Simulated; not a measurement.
Wavefunction ladder for `C[CH2][Al]([OH])[O]C`

```xyz
15

C     1.425   -0.514   -1.240
C     1.570    0.431   -0.049
Al   -0.024    0.763    1.023
O     0.119    1.805    2.354
O    -1.545    0.096    0.737
C    -2.195   -0.760   -0.148
H     2.368   -0.636   -1.782
H     0.687   -0.150   -1.961
H     1.101   -1.511   -0.931
H     2.346    0.065    0.634
H     1.942    1.409   -0.382
H    -0.624    2.009    2.920
H    -2.626   -1.610    0.394
H    -3.016   -0.236   -0.650
H    -1.527   -1.158   -0.921
```

Total charge 0; spin multiplicity 1. The geometry is a stationary point of PBE0-D4/def2-TZVP. It is one conformer, not always the lowest. Frozen core, restricted reference. CBS rows extrapolate triple and quadruple zeta; past MP2 they add the triple-zeta difference.

| basis | HF (Eh) | MP2 corr. |
| --- | --- | --- |
| def2-SVP | -510.31327 | -0.86379 |
| def2-TZVPP | -510.72089 | -1.08388 |
| def2-QZVPP | -510.74156 | -1.16233 |

(1) Estimate the CCSD correlation energy and the (T) correction in each basis where they were run (hartree).

## Answers

(1) 
| basis | CCSD corr. | (T) |
| --- | --- | --- |
| def2-SVP | -0.92193 | -0.02275 |
| def2-TZVPP | -1.12847 | -0.04129 |
| CBS(def2) | -1.26503 | as TZ |

Wall-clock times of runs on this molecule (15 atoms): PBE0-D4/def2-SVP single point, 2.4 s on 2 threads; PBE0-D4/def2-TZVP vibrational analysis, 2.3 min on one NVIDIA H100 GPU, with 2 threads. The processor was AMD EPYC 7R13. The hosts and some GPUs were shared, so the times are rough. The program was a development build.
